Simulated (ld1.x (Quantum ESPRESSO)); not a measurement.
# At: TM pseudisation with revPBE, non-relativistic reference atom.

- Element: At (Z = 85)
- Generator: ld1.x (Quantum ESPRESSO) 7.5
- Type: norm-conserving Troullier–Martins (Kleinman–Bylander form)
- Functional: revPBE
- Relativity: non-relativistic
- Frozen core: [Xe] 4f14
- Valence charge: 17
- Reference configuration: 5d10 6s1 6p6
- Partial waves: 6p (bound): rc 2.05 bohr; 5d (bound): rc 1.75 bohr; 6s (bound): rc 1.75 bohr
- Local potential: the s channel
- Core correction: none

All-electron outer shells of the reference configuration (revPBE, non-relativistic, ld1.x):

| shell | level (eV) | outermost node (bohr) | outermost maximum (bohr) |
| --- | --- | --- | --- |
| 5s | -149.53 | 0.48 | 0.82 |
| 5p | -110.64 | 0.48 | 0.86 |
| 5d | -45.63 | 0.49 | 0.96 |
| 6s | -15.52 | 1.04 | 1.93 |
| 6p | -7.20 | 1.12 | 2.24 |

Calculated quality:

```
Cutoffs needed           : 70 Ry and 110 Ry (the cutoffs (Ry, on a coarse ladder) from which the occupation-weighted sum of valence levels, in a spherical-Bessel basis at the reference potential, stays within 10 and 1 mRy of its value at 400 Ry)
Ghost test               : no extra level below or beside the all-electron valence levels (p, d, s, f tested) (spherical-Bessel basis up to 400 Ry, 20 bohr box)
Largest excitation error : -262 meV (all-electron minus pseudo) for 5d9 6s2 6p6, out of 7 test configurations
```

Generation and tests took about 2.3 s on one core of a shared server CPU.
